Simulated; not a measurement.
Values are calculated unless marked as measured or tabulated.
Effect of the nuclear size on neutral livermorium, [Rn] 5f14 6d10 7s2 7p4. Code: a radial shooting solver on a logarithmic mesh with Libxc functionals. Model: Dirac Kohn-Sham, BLYP, spin-unpolarised, spherical densities, finite nucleus; open shells fill j = l - 1/2 first; Fermi nuclear charge, rms radius 6.12 fm. The rms radius is varied about that value; shifts are against it.

| rms radius (fm) | total energy shift (eV) | density at nucleus (e/bohr^3) | 1s1/2 shift (meV) | 2s1/2 shift (meV) | 6s1/2 shift (meV) | 6p1/2 shift (meV) | 7s1/2 shift (meV) | 7p1/2 shift (meV) | 7p3/2 shift (meV) |
|---|---|---|---|---|---|---|---|---|---|
| 4.9471 | -1480 | 6.285e+07 | -515000 | -116000 | -639 | -107 | -95.3 | -7.61 | 4.84 |
| 5.8287 | -370 | 5.314e+07 | -129000 | -28800 | -159 | -26.8 | -23.7 | -1.91 | 1.21 |
| 6.1226 | 0 | 5.053e+07 | 0.000 | 0.000 | 0.000 | 0.000 | 0.000 | 0.000 | 0.000 |
| 6.692 | 717 | 4.613e+07 | 249000 | 55700 | 307 | 52.2 | 45.8 | 3.72 | -2.35 |
| 7.6349 | 1900 | 4.029e+07 | 661000 | 148000 | 814 | 139 | 121 | 9.92 | -6.26 |

Slopes of the eigenvalues against <r^2> in GHz/fm^2, as finite differences over the two radii next to the reference (eigenvalue slopes, not the field-shift constants of lines): 1s1/2 8450000, 2s1/2 1890000, 6s1/2 10400, 6p1/2 1770, 7s1/2 1560, 7p1/2 126, 7p3/2 -79.8.

Time and hardware: 5 timed runs behind this took 0.25 to 0.26 s of wall time each (median 0.25 s), on one thread (processor not recorded).
